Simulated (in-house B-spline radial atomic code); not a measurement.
# Removing one electron from Db87+

Closed shell [Ne] 3s2 3p6. Computed with an all-electron radial atomic-structure program (B-spline basis): Koopmans values of Dirac-Hartree-Fock plus a diagonal self-energy, in second order or with its direct term screened (direct RPA, with the hole-particle interaction, or full time-dependent Hartree-Fock), linearised in energy; no-pair Dirac-Coulomb Hamiltonian, finite nucleus. Shifts add to the Koopmans value (the ΔSCF shift is orbital relaxation alone); the final value takes TDHF screening with Breit and QED.

Command:
```bash
python run_mb.py task.json out
```
Settings (nuclear radius in fm, box in bohr, cutoff in hartree):
```
basis_form          2
Z                   105
core_configuration  [Ne] 3s2 3p6
rms_radius          5.95995
mass_number         268
speed_of_light      137.036
box_radius          1.735
lmax                7
intervals           54
virtual_cutoff      44100.0
```

Run time, properties included: 6.1 s on 1 thread of Intel(R) Xeon(R) Platinum 8488C (shared host).

Energies in eV:

```json
{"subshell": "3p3/2", "Koopmans": "13327.54", "ΔSCF shift": "-1.124", "second order": "?", "direct RPA": "?", "hole-particle": "?", "TDHF": "?", "Breit + QED": "?", "final": "?"}
```

Task: What does the self-energy do to 3p3/2?

Result: It shifts the removal energy by 2.247 eV in second order, 1.824 with direct RPA, 2.078 with the hole-particle term and 2.157 with TDHF screening (quasi-particle weight 0.998); Breit and QED add -22.350 eV. The final value is 13307.35 eV, against 13300 ± 250 eV (NIST, tabulated theory).
